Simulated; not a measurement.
All-electron atom: Ti+ in [Ar] 3d2 4s1. All-electron calculation, scalar-relativistic Kohn-Sham, PBE, spin-unpolarised, spherical densities, finite nucleus; Fermi nuclear charge, rms radius 3.5921 fm. Program: a radial shooting solver on a logarithmic mesh with Libxc functionals.

Normalised radial functions P(r) = r R(r), r in bohr:

```
   r/bohr * 3d (the largest magnitude, 0.787, reaches the edge; | marks zero)
 0.007601 *
 0.009977 *
  0.01299 *
  0.01705 *
   0.0222 *
  0.02914 *
  0.03795 *
  0.04941 *
  0.06486 |*
  0.08446 |*
   0.1109 |  *
   0.1444 |    *
   0.1895 |        *
   0.2467 |              *
   0.3213 |                      *
   0.4217 |                                *
   0.5491 |                                          *
   0.7207 |                                                  *
   0.9385 |                                                      *
    1.232 |                                                    *
    1.604 |                                             *
    2.089 |                                  *
    2.741 |                       *
     3.57 |             *
    4.686 |     *
    6.101 | *
    8.008 |*
    10.43 *
```

3d: eigenvalue -11.368 eV, 0 radial nodes, <r> = 1.52 bohr, 90 % of the charge inside 2.65 bohr.

Timing: the run behind this took 0.08 s (wall time) on one thread (processor not recorded).
